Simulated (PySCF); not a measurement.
Isomers of C6H12O, mass 100.089 u with the commonest isotopes. Level of theory: PBE0/pcSseg-1 in PySCF (dipole) on a GFN2-xTB geometry, gas phase. One conformer each, none proved a minimum here; rigid rotors.

Question: Order these by dipole moment, smallest first.
A. `[CH2:1]=[CH:2][O:3][CH2:4][CH2:5][CH2:6][CH3:7]` with C1–C2–O3–C4 0°, C2–O3–C4–C5 180°, O3–C4–C5–C6 180°, C4–C5–C6–C7 180°
B. `[CH3:1][O:2][C:3]([CH3:4])=[C:5]([CH3:6])[CH3:7]` with C1–O2–C3–C4 56°
C. `[CH3:1][CH2:2][C:3](=[O:4])[CH:5]([CH3:6])[CH3:7]` with C1–C2–C3–O4 8°, C2–C3–C5–C6 96° (ethyl isopropyl ketone)
D. `[OH:1][CH:2]1[CH2:3][CH2:4][CH2:5][CH2:6][CH2:7]1` with H–O1–C2–C3 -62°, O1–C2–C3–C4 -178°, C2–C3–C4–C5 -58°, C3–C4–C5–C6 57°, C4–C5–C6–C7 -57°
E. `[CH2:1]=[C:2]([CH2:3][OH:4])[CH2:5][CH2:6][CH3:7]` with C1–C2–C3–O4 -114°, C2–C3–O4–H 58°, C1–C2–C5–C6 9°, C2–C5–C6–C7 177°

Answer: A (1.10 D), E (1.31 D), B (1.44 D), D (1.73 D), C (2.68 D).

Question: Order these by rotational constant C, largest first.
A. `[CH2:1]=[CH:2][O:3][CH2:4][CH2:5][CH2:6][CH3:7]` with C1–C2–O3–C4 0°, C2–O3–C4–C5 180°, O3–C4–C5–C6 180°, C4–C5–C6–C7 180°
B. `[OH:1][CH:2]1[CH2:3][CH2:4][CH2:5][CH2:6][CH2:7]1` with H–O1–C2–C3 -62°, O1–C2–C3–C4 -178°, C2–C3–C4–C5 -58°, C3–C4–C5–C6 57°, C4–C5–C6–C7 -57° (cyclohexanol)
C. `[CH3:1][C@H:2]1[CH2:3][CH2:4][CH2:5][O:6][CH2:7]1` with C1–C2–C3–C4 177°, C2–C3–C4–C5 -54°, C3–C4–C5–O6 57°, C4–C5–O6–C7 -60°
D. `[CH3:1][CH2:2][C:3](=[O:4])[CH:5]([CH3:6])[CH3:7]` with C1–C2–C3–O4 8°, C2–C3–C5–C6 96° (ethyl isopropyl ketone)
E. `[CH2:1]=[C:2]([CH2:3][OH:4])[CH2:5][CH2:6][CH3:7]` with C1–C2–C3–O4 -114°, C2–C3–O4–H 58°, C1–C2–C5–C6 9°, C2–C5–C6–C7 177°
F. `[CH3:1][O:2][C:3]([CH3:4])=[C:5]([CH3:6])[CH3:7]` with C1–O2–C3–C4 56°
G. `[CH3:1]/[CH:2]=[C:3](\[CH3:4])[CH2:5][O:6][CH3:7]` with C2–C3–C5–O6 118°, C3–C5–O6–C7 -68°

Answer: C (1670 MHz), B (1632 MHz), D (1446 MHz), F (1410 MHz), G (1377 MHz), E (1138 MHz), A (871.8 MHz).

Question: Order these by out-of-plane moment Σ m c² = (Ia + Ib − Ic)/2, largest first.
A. `[CH3:1][C@H:2]1[CH2:3][CH2:4][CH2:5][O:6][CH2:7]1` with C1–C2–C3–C4 177°, C2–C3–C4–C5 -54°, C3–C4–C5–O6 57°, C4–C5–O6–C7 -60°
B. `[CH3:1][O:2][C:3]([CH3:4])=[C:5]([CH3:6])[CH3:7]` with C1–O2–C3–C4 56°
C. `[CH2:1]=[CH:2][O:3][CH2:4][CH2:5][CH2:6][CH3:7]` with C1–C2–O3–C4 0°, C2–O3–C4–C5 180°, O3–C4–C5–C6 180°, C4–C5–C6–C7 180°
D. `[CH3:1][CH2:2][C:3](=[O:4])[CH:5]([CH3:6])[CH3:7]` with C1–C2–C3–O4 8°, C2–C3–C5–C6 96° (ethyl isopropyl ketone)
E. `[OH:1][CH:2]1[CH2:3][CH2:4][CH2:5][CH2:6][CH2:7]1` with H–O1–C2–C3 -62°, O1–C2–C3–C4 -178°, C2–C3–C4–C5 -58°, C3–C4–C5–C6 57°, C4–C5–C6–C7 -57°
F. `[CH2:1]=[C:2]([CH2:3][OH:4])[CH2:5][CH2:6][CH3:7]` with C1–C2–C3–O4 -114°, C2–C3–O4–H 58°, C1–C2–C5–C6 9°, C2–C5–C6–C7 177°

Answer: D (38.08 u·Å²), F (18.25 u·Å²), E (16.23 u·Å²), A (15.17 u·Å²), B (13.50 u·Å²), C (6.30 u·Å²).

```json
{"SMILES": "C=C(CO)CCC", "point group": "C1", "Ia (u·Å²)": "114.03", "Ib (u·Å²)": "366.43", "Ic (u·Å²)": "443.97", "κ": "-0.85", "μa (D)": "0.44", "μb (D)": "1.17", "μc (D)": "0.39"}
{"SMILES": "C=COCCCC", "point group": "Cs", "Ia (u·Å²)": "47.17", "Ib (u·Å²)": "545.10", "Ic (u·Å²)": "579.66", "κ": "-0.99", "μa (D)": "0.83", "μb (D)": "0.72", "μc (D)": "0.00"}
{"SMILES": "CCC(=O)C(C)C", "point group": "C1", "Ia (u·Å²)": "108.99", "Ib (u·Å²)": "316.61", "Ic (u·Å²)": "349.44", "κ": "-0.91", "μa (D)": "0.38", "μb (D)": "2.08", "μc (D)": "1.64"}
{"SMILES": "COC(C)=C(C)C", "point group": "C1", "Ia (u·Å²)": "131.52", "Ib (u·Å²)": "254.03", "Ic (u·Å²)": "358.55", "κ": "-0.52", "μa (D)": "0.37", "μb (D)": "0.95", "μc (D)": "1.01"}
{"SMILES": "C[C@H]1CCCOC1", "point group": "C1", "Ia (u·Å²)": "113.81", "Ib (u·Å²)": "219.23", "Ic (u·Å²)": "302.69", "κ": "-0.54", "μa (D)": "0.69", "μb (D)": "1.16", "μc (D)": "0.52"}
{"SMILES": "OC1CCCCC1", "point group": "Cs", "Ia (u·Å²)": "116.68", "Ib (u·Å²)": "225.53", "Ic (u·Å²)": "309.75", "κ": "-0.55", "μa (D)": "1.42", "μb (D)": "0.00", "μc (D)": "1.00"}
{"SMILES": "C/C=C(\\C)COC", "point group": "C1", "Ia (u·Å²)": "116.14", "Ib (u·Å²)": "327.15", "Ic (u·Å²)": "367.05", "κ": "-0.89", "μa (D)": "1.19", "μb (D)": "0.85", "μc (D)": "0.17"}
```

Timing: 7 timed runs behind this (PBE0/pcSseg-1 NMR shielding; inputs of 19 atoms) took 24 to 53 s of wall time each (median 32 s), on one thread of Arm Neoverse V2 (where recorded). Some hosts were shared with other jobs.
